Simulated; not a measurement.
**Molecular dynamics, step by step**

CH₆OSi₂ (SMILES [C-]#[O+].[SiH3][SiH3]), closed shell, revPBE-D4/def2-SVP. Settings (timestep in fs, temperature in K; T counts 24 degrees of freedom):

```yaml
hamiltonian: {xc: {name: revPBE}, dispersion: d4}
md: {n_steps: 30, timestep: 0.5, temperature: 300, ensemble: nvt_nose_hoover, seed: 725, initial_velocities: maxwell_boltzmann}
```

Start (the SMILES describes the start alone):

```
10
angstrom
C -0.3610 -0.3470 -3.7592
O 0.4849 -0.1589 -4.4740
Si -0.2432 -0.0747 -0.1111
Si 0.2088 0.2001 2.1677
H -0.0029 1.2016 -0.8371
H 0.6457 -1.1204 -0.6857
H -1.6580 -0.4831 -0.3137
H -0.6742 1.2482 2.7468
H 1.6252 0.6089 2.3681
H -0.0253 -1.0746 2.8982
```

```csv
step,time (fs),potential energy less the start (meV),kinetic energy (meV),T (K)
0,0.00,0.0,310.2,300
2,1.00,3.0,307.2,297
4,2.00,1.9,308.3,298
6,3.00,1.4,308.7,298
8,4.00,9.0,301.0,291
10,5.00,28.7,281.4,272
12,6.00,57.3,252.9,245
14,7.00,86.3,224.0,217
16,8.00,107.0,203.4,197
18,9.00,115.1,195.4,189
20,10.00,112.1,198.3,192
22,11.00,104.1,206.3,200
24,12.00,97.8,212.6,206
26,13.00,97.6,212.8,206
28,14.00,103.8,206.9,200
30,15.00,111.9,199.0,192
```

Step 4, positions (Å) and forces (eV/Å):

```tsv
atom	x	y	z	Fx	Fy	Fz
C1	-0.357	-0.333	-3.758	-1.945	-0.383	1.653
O2	0.488	-0.165	-4.478	1.940	0.384	-1.646
Si3	-0.250	-0.078	-0.118	-0.108	-0.385	0.066
Si4	0.214	0.202	2.177	-0.376	0.309	-0.156
H5	0.002	1.189	-0.850	-0.027	0.338	-0.154
H6	0.606	-1.137	-0.759	0.100	-0.029	0.109
H7	-1.677	-0.527	-0.285	-0.023	0.113	-0.017
H8	-0.687	1.270	2.771	0.065	-0.158	-0.099
H9	1.615	0.646	2.370	0.422	0.088	0.062
H10	-0.004	-1.076	2.905	-0.047	-0.277	0.180
```

Step 8, positions (Å) and forces (eV/Å):

| atom | x | y | z | Fx | Fy | Fz |
| --- | --- | --- | --- | --- | --- | --- |
| C1 | -0.360 | -0.321 | -3.751 | -0.564 | -0.094 | 0.469 |
| O2 | 0.496 | -0.171 | -4.486 | 0.555 | 0.095 | -0.467 |
| Si3 | -0.256 | -0.082 | -0.124 | -0.172 | -0.598 | -0.087 |
| Si4 | 0.218 | 0.204 | 2.186 | -0.388 | 0.429 | -0.077 |
| H5 | 0.007 | 1.190 | -0.868 | -0.136 | 0.184 | -0.042 |
| H6 | 0.571 | -1.155 | -0.829 | -0.015 | 0.197 | 0.346 |
| H7 | -1.698 | -0.567 | -0.256 | 0.251 | 0.304 | -0.015 |
| H8 | -0.698 | 1.287 | 2.791 | 0.240 | -0.431 | -0.254 |
| H9 | 1.620 | 0.686 | 2.374 | 0.234 | -0.009 | 0.041 |
| H10 | 0.015 | -1.088 | 2.918 | -0.007 | -0.077 | 0.087 |

Step 20, positions (Å) and forces (eV/Å):

| atom | x | y | z | Fx | Fy | Fz |
| --- | --- | --- | --- | --- | --- | --- |
| C1 | -0.360 | -0.283 | -3.739 | 1.787 | 0.196 | -1.612 |
| O2 | 0.514 | -0.188 | -4.506 | -1.804 | -0.195 | 1.600 |
| Si3 | -0.277 | -0.098 | -0.144 | 0.096 | 0.014 | 0.150 |
| Si4 | 0.230 | 0.214 | 2.213 | 0.585 | -0.216 | -0.531 |
| H5 | -0.025 | 1.200 | -0.909 | -0.292 | -0.211 | 0.245 |
| H6 | 0.462 | -1.154 | -0.942 | 0.218 | 0.046 | 0.386 |
| H7 | -1.699 | -0.606 | -0.178 | -0.075 | 0.321 | -0.095 |
| H8 | -0.684 | 1.243 | 2.797 | -0.238 | 0.037 | 0.007 |
| H9 | 1.643 | 0.784 | 2.390 | -0.334 | -0.293 | -0.031 |
| H10 | 0.078 | -1.107 | 2.959 | 0.058 | 0.300 | -0.119 |

Last step (30):

C1  (-0.332, -0.247, -3.754)
O2  (0.508, -0.206, -4.503)
Si3  (-0.294, -0.112, -0.160)
Si4  (0.244, 0.220, 2.230)
H5  (-0.121, 1.174, -0.894)
H6  (0.424, -1.142, -0.941)
H7  (-1.711, -0.557, -0.135)
H8  (-0.718, 1.198, 2.794)
H9  (1.605, 0.803, 2.399)
H10  (0.142, -1.066, 2.973)
(Å)

Hardware: 4 CPU threads of an Arm Neoverse V1, shared host. Wall time about 23 s.
